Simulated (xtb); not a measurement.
xtb input (GFN2-xTB):

```bash
xtb mol.xyz --gfn 2 --ohess tight --chrg 0 --uhf 3
```
mol.xyz:
```
3

V     -0.02850998    -0.00848600    -1.69002479
C     -0.02976593     0.01467537     0.18024538
C      0.01816915     0.02014196     1.45434203
```

Output:

```
           -------------------------------------------------
          |                Calculation Setup                |
           -------------------------------------------------

           -------------------------------------------------
          |                 G F N 2 - x T B                 |
           -------------------------------------------------

        Reference                      10.1021/acs.jctc.8b01176
      * Hamiltonian:
        H0-scaling (s, p, d)           1.850000    2.230000    2.230000
        zeta-weighting                 0.500000
      * Dispersion:
        s8                             2.700000
        a1                             0.520000
        a2                             5.000000
        s9                             5.000000
      * Repulsion:
        kExp                           1.500000    1.000000
        rExp                           1.000000
      * Coulomb:
        alpha                          2.000000
        third order                    shell-resolved
        anisotropic                    true
        a3                             3.000000
        a5                             4.000000
        cn-shift                       1.200000
        cn-exp                         4.000000
        max-rad                        5.000000

          ...................................................
          :                      SETUP                      :
          :.................................................:
          :  # basis functions                  18          :
          :  # atomic orbitals                  17          :
          :  # shells                            7          :
          :  # electrons                        13          :
          :  max. iterations                   250          :
          :  Hamiltonian                  GFN2-xTB          :
          :  restarted?                      false          :
          :  GBSA solvation                  false          :
          :  PC potential                    false          :
          :  electronic temp.          300.0000000     K    :
          :  accuracy                    1.0000000          :
          :  -> integral cutoff          0.2500000E+02      :
          :  -> integral neglect         0.1000000E-07      :
          :  -> SCF convergence          0.1000000E-05 Eh   :
          :  -> wf. convergence          0.1000000E-03 e    :
          :  Broyden damping             0.4000000          :
          :  net charge                          0          :
          :  unpaired electrons                  3          :
          ...................................................

 iter      E             dE          RMSdq      gap      omega  full diag
   1      4.2695495  0.426955E+01  0.428E+01    0.00       0.0  T
   2      3.2512090 -0.101834E+01  0.436E+01    3.96       1.0  T
   3     -1.7144718 -0.496568E+01  0.238E+01    0.00       1.0  T
   4     -5.3233142 -0.360884E+01  0.264E+01    0.09       1.0  T
   5     -4.9160816  0.407233E+00  0.243E+01    0.08       1.0  T
   6     -4.9111954  0.488618E-02  0.250E+01    0.08       1.0  T
[...]
 q only:        0.142      -0.040      -0.807
   full:        0.701      -0.182      -2.798       7.346
molecular quadrupole (traceless):
                xx          xy          yy          xz          yz          zz
 q only:       -0.632       0.064      -0.323      -0.535       0.114       0.955
  q+dip:       -3.607      -0.435      -5.344      -4.789       1.139       8.951
   full:       -5.072       0.365      -3.144      -5.595       1.272       8.216

           -------------------------------------------------
          |                Geometry Summary                 |
           -------------------------------------------------

      molecular mass/u    :       74.9629368
   center of mass at/Å    :        0.1310611      -0.0292818      -0.6337129
  moments of inertia/u·Å² :        0.9528282E+01   0.5491049E+02   0.6443877E+02
rotational constants/cm⁻¹ :        0.1769221E+01   0.3070021E+00   0.2616070E+00

 * 2 selected distances

     #   Z          #   Z                                           value/Å
     1  23 V        2   6 C                                       1.8348593 (max)
     2   6 C        3   6 C                                       1.2810099 (min)

 * 2 distinct bonds (by element types)

   Z      Z             #   av. dist./Å        max./Å        min./Å
   6 C    6 C           1     1.2810099     1.2810099     1.2810099
   6 C   23 V           1     1.8348593     1.8348593     1.8348593

           -------------------------------------------------
          |               Frequency Printout                |
           -------------------------------------------------
 projected vibrational frequencies (cm⁻¹)
eigval :       -0.00    -0.00    -0.00     0.00     0.00     0.00
eigval :      333.04   694.80  1678.25
 reduced masses (amu)
   1: 12.52   2: 41.24   3: 44.83   4: 21.82   5: 42.03   6: 12.05   7: 17.68   8: 20.68
   9: 12.06
 IR intensities (km·mol⁻¹)
   1: 22.32   2:  2.24   3: 22.60   4:  2.62   5: 13.05   6: 14.62   7:  0.41   8:  0.36
   9: 48.39
 Raman intensities (Ä⁴*amu⁻¹)
   1:  0.00   2:  0.00   3:  0.00   4:  0.00   5:  0.00   6:  0.00   7:  0.00   8:  0.00
   9:  0.00
 output can be read by thermo (or use thermo option).
 writing <g98.out> molden fake output.
 recommended (thermochemical) frequency scaling factor: 1.0
           -------------------------------------------------
          |             Thermodynamic Functions             |
           -------------------------------------------------

cs  symmetry found (for desy threshold:  0.10E+00) used in thermo

          ...................................................
          :                      SETUP                      :
          :.................................................:
          :  # frequencies                           3      :
          :  # imaginary freq.                       0      :
          :  linear?                             false      :
          :  only rotor calc.                    false      :
          :  symmetry                               cs      :
          :  rotational number                       1      :
          :  scaling factor                  1.0000000      :
          :  rotor cutoff                   50.0000000 cm⁻¹ :
          :  imag. cutoff                  -20.0000000 cm⁻¹ :
          :.................................................:

    mode    ω/cm⁻¹     T·S(HO)/kcal·mol⁻¹    T·S(FR)/kcal·mol⁻¹   T·S(vib)
   ------------------------------------------------------------------------
   ------------------------------------------------------------------------
Note: The following floating-point exceptions are signalling: IEEE_UNDERFLOW_FLAG IEEE_DENORMAL
normal termination of xtb

   temp. (K)  partition function   enthalpy   heat capacity  entropy
                                   cal/mol     cal/K/mol   cal/K/mol   J/K/mol
 298.15  VIB   1.30                  312.219      2.488      1.563
         ROT  0.140E+05              888.752      2.981     21.957
         INT  0.182E+05             1200.972      5.469     23.520
         TR   0.628E+27             1481.254      4.968     38.841
         TOT                        2682.2256    10.4372    62.3614   260.9201

       T/K    H(0)-H(T)+PV         H(T)/Eh          T*S/Eh         G(T)/Eh
   ------------------------------------------------------------------------
    298.15    0.427440E-02    0.104393E-01    0.296299E-01   -0.191906E-01
   ------------------------------------------------------------------------

         :::::::::::::::::::::::::::::::::::::::::::::::::::::
         ::                  THERMODYNAMIC                  ::
         :::::::::::::::::::::::::::::::::::::::::::::::::::::
         :: total free energy          -5.936079810889 Eh   ::
         ::.................................................::
         :: total energy               -5.916889220635 Eh   ::
         :: zero point energy           0.006164928812 Eh   ::
         :: G(RRHO) w/o ZPVE           -0.025355519065 Eh   ::
         :: G(RRHO) contrib.           -0.019190590254 Eh   ::
         :::::::::::::::::::::::::::::::::::::::::::::::::::::

optimized geometry written to: xtbopt.xyz

           -------------------------------------------------
          | TOTAL ENERGY               -5.916889220635 Eh   |
          | TOTAL ENTHALPY             -5.906449893262 Eh   |
          | TOTAL FREE ENERGY          -5.936079810889 Eh   |
          | GRADIENT NORM               0.000033362975 Eh/α |
          | HOMO-LUMO GAP               0.340572611905 eV   |
           -------------------------------------------------

------------------------------------------------------------------------
------------------------------------------------------------------------
 total:
 SCF:
 ANC optimizer:
 analytical hessian:
```
